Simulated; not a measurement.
Ideal-gas functions of BrClHInO (`[OH][In]([Cl])[Br]`) at 500 K and 1 bar, from a frequency run at PBE0-D4/def2-TZVP.

Molar mass 247.18 g/mol, point group Cs (symmetry number 1), electronic degeneracy 1, moments of inertia 160.521, 488.131, 648.652 u Å². Harmonic wavenumbers (cm⁻¹, unscaled): 75, 110, 110, 263, 314, 373, 624, 852, 3872.

Use S(trans) = R[1.5 ln M + 2.5 ln T − 1.1517]; rotational temperatures θ = 24.2544 K / I; S(rot) = R[ln(√π/σ · √(T³/θAθBθC)) + 1.5]; for each mode x = 1.438777 ν̃/T, S = R[x/(eˣ − 1) − ln(1 − e⁻ˣ)] and H = RT x/(eˣ − 1); 1 cm⁻¹ = 0.0119627 kJ/mol; R = 8.31446 J/(mol·K).

Problem. By hand: the entropy, in J/(mol·K).

Solution. Translation 188.3. Rotation: θ = 0.1511, 0.0497, 0.0374 K, giving 128.7. Vibration, mode by mode: 21.08, 17.91, 17.91, 10.83, 9.43, 8.11, 4.48, 2.67, 0.00, in all 92.4. Electronic 0.0. Sum 409.4 J/(mol·K).

Problem. By hand: H − E and G − E in kJ/mol, counted from the electronic energy.

Solution. Zero-point energy ½ × 6593 × 0.0119627 = 39.4; thermal vibration 20.9; translation, rotation and pV give 4 RT = 16.6. H − E = 76.9 kJ/mol, and G − E = 76.9 − 500 × 409.4/1000 = -127.8 kJ/mol.

Vibration gives 23 % of the entropy, 56.9 J/(mol·K) of it from the modes under 150 cm⁻¹: soft modes count most, and the harmonic formula is weakest for them. The sum counts one conformer and one mirror image; others add a mixing term.

Wall times of runs on this molecule (5 atoms): PBE0-D4/def2-TZVP relaxation, 26 s; PBE0-D4/def2-TZVP vibrational analysis, 98 s. They ran on 4 threads (processor not recorded). The program was a development build.
